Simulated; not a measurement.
Basis sets compared for cis-Cr(phosphinine)2(CO)4 (C14H10CrO4P2). The state is a singlet with charge 0. Geometry PBE-D4/def2-SVP. The program on 2 threads of AMD EPYC 7R13 on a shared host and a share (18 GiB) of an NVIDIA H100 80GB HBM3; times are rough, and most runs start from earlier orbitals.

```csv
atom,x (Å),y (Å),z (Å)
C1,0.597,-3.271,-0.531
C2,0.815,-4.163,0.524
C3,0.731,-3.809,1.882
C4,0.416,-2.507,2.307
C5,0.159,-1.441,1.437
C6,-0.517,1.223,-3.268
C7,1.069,2.498,0.377
C8,0.905,3.470,1.371
C9,-0.339,3.837,1.913
C10,-1.549,3.251,1.499
C11,-1.642,2.257,0.519
C12,-0.134,-1.373,-3.175
C13,-2.048,-0.242,-1.689
C14,1.651,0.274,-2.078
Cr15,-0.198,-0.015,-1.920
O16,-0.717,1.986,-4.125
O17,-0.087,-2.232,-3.963
O18,-3.197,-0.362,-1.544
O19,2.795,0.469,-2.172
P20,0.194,-1.596,-0.295
P21,-0.260,1.619,-0.326
H22,0.677,-3.627,-1.570
H23,1.066,-5.208,0.273
H24,0.918,-4.582,2.643
H25,0.369,-2.311,3.392
H26,-0.081,-0.448,1.850
H27,2.079,2.269,0.002
H28,1.809,3.977,1.750
H29,-0.367,4.614,2.692
H30,-2.483,3.596,1.974
H31,-2.629,1.849,0.250
```

Single mean-field runs in def2-TZVP are fitted with def2-universal-jkfit. The restricted singlet is unstable towards broken spin symmetry in Hartree–Fock (as tested in another run); at PBE-D4/def2-SVP, PBE-D4/def2-TZVP, PBE0-D4/def2-SVP, PBE0-D4/def2-TZVP this wasn't settled. No other spin state of charge 0 was run.

Binding counts from free atoms (C triplet, Cr septet, O triplet, P quartet, H doublet) in the same basis, without a counterpoise term.

```
           level  functions  energy (Eh)  HOMO (eV)  LUMO (eV)  binding per atom (eV)  wall time
 PBE-D4/def2-SVP        369   -2565.3024      -5.13      -2.46                   5.37      3.6 s
PBE0-D4/def2-SVP        369   -2565.3168      -6.10      -1.77                   5.13      3.7 s
```

Task: Estimate the rows for PBE-D4/def2-TZVP (with forces), PBE0-D4/def2-TZVP.

Result: 
```
                         level  functions  energy (Eh)  HOMO (eV)  LUMO (eV)  binding per atom (eV)  wall time
PBE-D4/def2-TZVP (with forces)        737   -2566.6183      -5.29      -2.59                   5.30      4.7 s
             PBE0-D4/def2-TZVP        737   -2566.6238      -6.20      -1.85                   5.06      4.2 s
```
